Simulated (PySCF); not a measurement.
Delta-SCF ions had no search for a lower state. 

C9H9N, SMILES `Cn1ccc2ccccc21` (charge 0, multiplicity 1)

Computed with PySCF with PBE0-D3(BJ)/def2-TZVP // PBE0-D3(BJ)/def2-SVP.

```yaml
HOMO: -5.83 eV
dipole_moment: 2.42 D
HOMO–LUMO gap: 5.47 eV
LUMO: -0.36 eV
S1 excitation (TDA): 4.82 eV
S1 oscillator strength: 0.083
brightest of the four lowest singlets (TDA): 6.26 eV
T1 excitation (TDA): 3.39 eV
S1–T1 gap (TDA): 1.43 eV
vertical ionisation energy (Delta-SCF): 7.49 eV
adiabatic ionisation energy (no zero-point term): 7.35 eV
hole reorganisation energy (four-point): 30.2 kJ/mol
total_energy: -10961.04 eV
cost: around 16 core-minutes (rough)
```

```xyz
19

C     -2.5595    -0.5449     0.1630
N     -1.3884     0.2774     0.0491
C     -1.3612     1.6502    -0.0463
C     -0.0681     2.0955    -0.1403
C      0.7700     0.9338    -0.1018
C      2.1564     0.7167    -0.1550
C      2.6384    -0.5825    -0.0895
C      1.7626    -1.6789     0.0286
C      0.3868    -1.4992     0.0838
C     -0.0960    -0.1878     0.0176
H     -3.4523     0.0932     0.1630
H     -2.5499    -1.1268     1.0990
H     -2.6373    -1.2489    -0.6816
H     -2.2930     2.2140    -0.0393
H      0.2480     3.1325    -0.2269
H      2.8437     1.5614    -0.2466
H      3.7152    -0.7626    -0.1300
H      2.1731    -2.6902     0.0778
H     -0.2884    -2.3527     0.1754
```
Charge 0, spin multiplicity 1.
